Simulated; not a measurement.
BrSi, charge +1, singlet, geometry from GFN2-xTB (a state made from the parent by changing its charge); BLYP/6-31G.

Input for the program:
Input:
```yaml
crystal:
  periodic: [false, false, false]
  atoms:
    - {symbol: Si, position_ang: [-0.00000000, -0.00000000, -1.52906762]}
    - {symbol: Br, position_ang: [0.00000000, 0.00000000, 0.61162705]}
basis:
  gaussian:
    orbitals: 6-31G
    occupation: {up: {"A1": 13, "A2": 1, "B1": 5, "B2": 5}, down: {"A1": 13, "A2": 1, "B1": 5, "B2": 5}}
hamiltonian:
  xc: blyp
total_charge: 1
```

The log (banner, timings and long lists left out):

```
Functional definition: BLYP
403 factors; integrals over basis functions are off by at most 5.8e-4 eV
mean field evaluation 1: about -77900.4932 eV, gradient 3.4e1 eV
mean field evaluation 2: about -77903.7541 eV, gradient 1.8e1 eV
mean field evaluation 4: about -77905.2169 eV, gradient 2.3e-1 eV
mean field evaluation 8: about -77905.2146 eV, gradient 9.2e-7 eV
mean field -77905.21464601 eV, -2862.9638321896 hartree, gradient 2.1e-6 eV, S^2 0.000000; 0 other end points of the search recorded, 0 dependent functions left out
reference -77905.21487979 eV, -2862.9638407811 hartree; 24, 24 occupied and 18, 18 virtual orbitals, 403 factors
Total energy: -77905.21487979 eV, -2862.9638407811 hartree
```
